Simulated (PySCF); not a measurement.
Isomers of C5H16O2Si2, mass 164.069 u with the commonest isotopes. Theory: PBE0/pcSseg-1 in PySCF (dipole) on a GFN2-xTB geometry, gas phase. One conformer each, none proved a minimum here; rigid rotors.

Question: Order these by out-of-plane moment Σ m c² = (Ia + Ib − Ic)/2, largest first.
A. `[CH3:1][CH2:2][C@:3]([CH2:4][OH:5])([O:6][SiH3:7])[SiH2:8][CH3:9]` with C1–C2–C3–C4 -70°, C2–C3–C4–O5 -52°, C3–C4–O5–H -51°, C2–C3–O6–Si7 157°, C2–C3–Si8–C9 53°
B. `[CH3:1][CH2:2][C@:3]([CH3:4])([CH2:5][SiH2:6][OH:7])[O:8][SiH3:9]` with C1–C2–C3–C4 -57°, C2–C3–C5–Si6 -176°, C3–C5–Si6–O7 22°, C5–Si6–O7–H 6°, C2–C3–O8–Si9 53°
C. `[CH3:1][SiH2:2][O:3][Si@@H:4]([CH3:5])[O:6][CH:7]([CH3:8])[CH3:9]` with C1–Si2–O3–Si4 -28°, Si2–O3–Si4–C5 -63°, O3–Si4–O6–C7 44°, Si4–O6–C7–C8 88°

Answer: C (101.53 u·Å²), A (94.55 u·Å²), B (82.32 u·Å²).

Question: Order these by rotational constant B, largest first.
A. `[CH3:1][SiH2:2][O:3][Si@@H:4]([CH3:5])[O:6][CH:7]([CH3:8])[CH3:9]` with C1–Si2–O3–Si4 -28°, Si2–O3–Si4–C5 -63°, O3–Si4–O6–C7 44°, Si4–O6–C7–C8 88°
B. `[CH3:1][CH2:2][C@:3]([CH2:4][OH:5])([O:6][SiH3:7])[SiH2:8][CH3:9]` with C1–C2–C3–C4 -70°, C2–C3–C4–O5 -52°, C3–C4–O5–H -51°, C2–C3–O6–Si7 157°, C2–C3–Si8–C9 53°
C. `[CH3:1][CH2:2][C@:3]([CH3:4])([CH2:5][SiH2:6][OH:7])[O:8][SiH3:9]` with C1–C2–C3–C4 -57°, C2–C3–C5–Si6 -176°, C3–C5–Si6–O7 22°, C5–Si6–O7–H 6°, C2–C3–O8–Si9 53°

Answer: B (989.0 MHz), C (870.2 MHz), A (802.7 MHz).

Question: Order these by dipole moment, largest first.
A. `[CH3:1][SiH2:2][O:3][Si@@H:4]([CH3:5])[O:6][CH:7]([CH3:8])[CH3:9]` with C1–Si2–O3–Si4 -28°, Si2–O3–Si4–C5 -63°, O3–Si4–O6–C7 44°, Si4–O6–C7–C8 88°
B. `[CH3:1][CH2:2][C@:3]([CH2:4][OH:5])([O:6][SiH3:7])[SiH2:8][CH3:9]` with C1–C2–C3–C4 -70°, C2–C3–C4–O5 -52°, C3–C4–O5–H -51°, C2–C3–O6–Si7 157°, C2–C3–Si8–C9 53°
C. `[CH3:1][CH2:2][C@:3]([CH3:4])([CH2:5][SiH2:6][OH:7])[O:8][SiH3:9]` with C1–C2–C3–C4 -57°, C2–C3–C5–Si6 -176°, C3–C5–Si6–O7 22°, C5–Si6–O7–H 6°, C2–C3–O8–Si9 53°

Answer: C (2.95 D), B (1.36 D), A (1.21 D).

| SMILES | point group | Ia (u·Å²) | Ib (u·Å²) | Ic (u·Å²) | κ | μa (D) | μb (D) | μc (D) |
| --- | --- | --- | --- | --- | --- | --- | --- | --- |
| CC[C@](C)(C[SiH2]O)O[SiH3] | C1 | 331.34 | 580.77 | 747.48 | -0.54 | 2.52 | 0.89 | 1.24 |
| C[SiH2]O[Si@@H](C)OC(C)C | C1 | 398.46 | 629.58 | 824.99 | -0.42 | 0.21 | 1.10 | 0.47 |
| CC[C@](CO)(O[SiH3])[SiH2]C | C1 | 416.22 | 511.03 | 738.15 | 0.15 | 0.75 | 1.12 | 0.11 |

Time and hardware: 3 timed runs behind this (PBE0/pcSseg-1 NMR shielding; inputs of 25 atoms) took 1.9 to 2.3 min of wall time each, on one thread of Arm Neoverse N1 or Intel Xeon at 2.5 GHz. The hosts were shared with other jobs.
